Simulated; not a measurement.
A set of 12 reactions (isomerisation), with CCSD(T)/CBS values in kJ/mol:

```
                                          reaction      ΔE
  `[SiH3][CH]1[NH][GeH2]1` → `N[CH]1[SiH2][GeH2]1`     0.4
                             `CCCC(C)O` → `CCCCOC`    54.8
            `B[SiH](S)[SiH2]C` → `BC[SiH2]S[SiH3]`  -100.1
            `F[C@H]1C[Si@@H]1Br` → `F[Si]1(Br)CC1`  -230.2
                       `BC(F)CN=C` → `BN/C(C)=C\F`  -202.7
              `C[B]1[CH2][AlH]1` → `[AlH2][B]1CC1`    71.3
                           `CC/C=C/N` → `C=C(C)CN`    10.6
                          `FC1C=NC1` → `C=CC(=N)F`  -103.6
`C[C@H]1[SiH2][Si@@H]1F` → `F[C@H]1C[Si@H]1[SiH3]`   210.3
                           `COC1=NC1` → `CC1=NCO1`  -108.3
                             `CCC(=O)O` → `COCC=O`   172.0
                             `BC(=O)CO` → `CBOC=O`  -241.4
```

Calculated with an electronic-structure code (gas phase, PBE0-D4/def2-TZVP geometries, no zero-point term in ΔE). CCSD(T)/CBS adds triple-zeta CCSD(T) − MP2 to the extrapolated MP2 energy (def2 sets, frozen cores). Double bonds are as drawn, so ΔE can hold a change between cis and trans. DFT in def2-TZVPP. B3LYP here is the variant with VWN-RPA as its local correlation; programs differ in this. For Br, Ge outer-core shells are correlated without core-valence functions, which leaves a few kJ/mol of doubt a bond. Scalar relativity is left out up to krypton. One conformer a species, not always the lowest. Close contacts that the SMILES don't draw, and that count in the energies: H···Al 1.95 Å in `C[B]1[CH2][AlH]1`; O···B 1.73 Å in `BC(=O)CO`.

(1) Give the mean, mean absolute and largest difference (level minus CCSD(T)/CBS, kJ/mol) for: r2SCAN-D4, PBE0-D4, B3LYP-D4, ωB97X-V, B2PLYP, r2SCAN, HF/def2-TZVPP, MP2/def2-TZVPP, SCS-MP2/def2-TZVPP, CCSD/def2-TZVPP, CCSD(T)/def2-TZVPP, MP2/def2-QZVPP, SCS-MP2/def2-QZVPP, HF/CBS(def2). (Best estimate.)

The largest T1 diagnostic in the set is 0.015, for `CBOC=O` (customary mark 0.02).

CCSD(T)/CBS is a level of theory with its own doubt, and the functionals carry their triple-zeta basis error, so these figures describe this set and don't rank the functionals.

Answers

(1) The program gave:
| level | mean | mean absolute | largest |
| --- | --- | --- | --- |
| r2SCAN-D4 | -1.2 | 7.1 | -14.5 |
| PBE0-D4 | 0.0 | 7.9 | -16.9 |
| B3LYP-D4 | -2.8 | 8.1 | -17.1 |
| ωB97X-V | -1.2 | 7.3 | -24.1 |
| B2PLYP | -1.7 | 5.0 | -11.8 |
| r2SCAN | -1.1 | 7.3 | -14.4 |
| HF/def2-TZVPP | -8.5 | 13.2 | -56.0 |
| MP2/def2-TZVPP | 0.2 | 5.6 | -14.0 |
| SCS-MP2/def2-TZVPP | -0.3 | 4.5 | 9.9 |
| CCSD/def2-TZVPP | -1.1 | 3.3 | -11.4 |
| CCSD(T)/def2-TZVPP | 0.1 | 1.8 | -5.4 |
| MP2/def2-QZVPP | 0.2 | 6.5 | -15.8 |
| SCS-MP2/def2-QZVPP | -0.4 | 4.8 | -10.3 |
| HF/CBS(def2) | -8.6 | 13.3 | -55.7 |

Wall times of runs on species here (9 to 18 atoms): PBE0-D4/def2-TZVPP single point (24 runs), 1.3 to 6 s each on 2 to 4 threads, plus one NVIDIA H100 GPU for 2 of the runs; r2SCAN-D4/def2-TZVPP single point (24 runs), 1.8 to 8.5 s each on 2 to 4 threads, plus one NVIDIA H100 GPU for 2 of the runs; wB97X-V/def2-TZVPP single point (24 runs), 2.9 to 14 s each on 2 to 4 threads, plus one NVIDIA H100 GPU for 2 of the runs; MP2/def2-QZVPP single point (24 runs), 4.9 to 49 s each on 2 to 4 threads, plus one NVIDIA H100 GPU for 2 of the runs; CCSD(T)/def2-TZVPP single point (24 runs), 8.5 s to 19 min each on 2 to 4 threads, plus one NVIDIA H100 GPU for 2 of the runs; PBE0-D4/def2-TZVP vibrational analysis (11 runs), 1.8 to 3.2 min each on 2 to 4 threads. They ran on various AMD EPYC, Arm Neoverse and Intel Xeon processors (where recorded). Some hosts and some GPUs were shared, and the program was a development build.
